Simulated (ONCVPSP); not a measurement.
## tungsten (W): ONCV pseudisation with PBE, scalar-relativistic reference atom.

ONCVPSP 4.0.1 was run on this input:

```
# ATOM AND REFERENCE CONFIGURATION
# atsym  z   nc   nv     iexc    psfile
  W 74.00   10    4        4      upf
#
#   n    l    f
    1    0    2.00
    2    0    2.00
    2    1    6.00
    3    0    2.00
    3    1    6.00
    3    2   10.00
    4    0    2.00
    4    1    6.00
    4    2   10.00
    4    3   14.00
    5    0    2.00
    5    1    6.00
    5    2    4.00
    6    0    2.00
#
# PSEUDOPOTENTIAL AND OPTIMIZATION
# lmax
    2
#
#   l,   rc,      ep,       ncon, nbas, qcut
    0    0.55    0.00    4    7   26.80
    1    1.20    0.00    4    8    6.60
    2    1.95    0.00    5    9    4.90
#
# LOCAL POTENTIAL
# lloc, lpopt,  rc(5),   dvloc0
    4    5    0.50    1.00
#
# VANDERBILT-KLEINMAN-BYLANDER PROJECTORs
# l, nproj, debl
    0    2    0.40
    1    2    3.70
    2    2    0.30
#
# MODEL CORE CHARGE
# icmod, fcfact, rcfact
    0    0.00    0.00
#
# LOG DERIVATIVE ANALYSIS
# epsh1, epsh2, depsh
   -4.00    5.00    0.02
#
# OUTPUT GRID
# rlmax, drl
    6.00    0.01
#
# TEST CONFIGURATIONS
# ncnf
    4
# nvcnf
#   n    l    f
    4
    5    0    2.00
    5    1    6.00
    5    2    4.00
    6    0    1.00
#
    4
    5    0    2.00
    5    1    6.00
    5    2    4.00
    6    0    0.00
#
    4
    5    0    2.00
    5    1    6.00
    5    2    3.00
    6    0    0.00
#
    4
    5    0    2.00
    5    1    6.00
    5    2    4.50
    6    0    1.50
#
```

Command:

```bash
oncvpsp.x < W.dat > W.out
```

Resulting log (shortened: citation, most of the input echo, consistency checks and plot data are left out):

```
ONCVPSP  (Optimized Norm-Conservinng Vanderbilt PSeudopotential)
scalar-relativistic version 4.0.1

#   n    l    f        energy (Ha)
    1    0    2.00    -2.5540165E+03
    2    0    2.00    -4.4081250E+02
    2    1    6.00    -3.8546869E+02
    3    0    2.00    -1.0152223E+02
    3    1    6.00    -8.5135760E+01
    3    2   10.00    -6.6302367E+01
    4    0    2.00    -2.0944040E+01
    4    1    6.00    -1.5570103E+01
    4    2   10.00    -8.7621447E+00
    4    3   14.00    -1.2203271E+00
    5    0    2.00    -2.9058909E+00
    5    1    6.00    -1.5876493E+00
    5    2    4.00    -1.6464925E-01
    6    0    2.00    -2.0995059E-01

Reference configufation results
  iterations    36
  all-electron total energy (Ha)   -1.61425134D+04

Begin loop to  construct optimized pseudo wave functions
and semi-local pseudopoentials for all angular momenta

Calculating optimized projector #   1

 for l=   0

    Fraction of norm inside rc  0.075286
    Optimizing pswf for qcut=  26.83 a_B^-1,  ecut= 359.84 Ha

optimize: ERROR ps0norm > uunorm, code will stop
```

The run stopped because the continuity conditions at rc already need more norm inside rc than the all-electron wave has, so norm conservation cannot be met.

The run took about 0.34 s on one core of a shared server CPU.
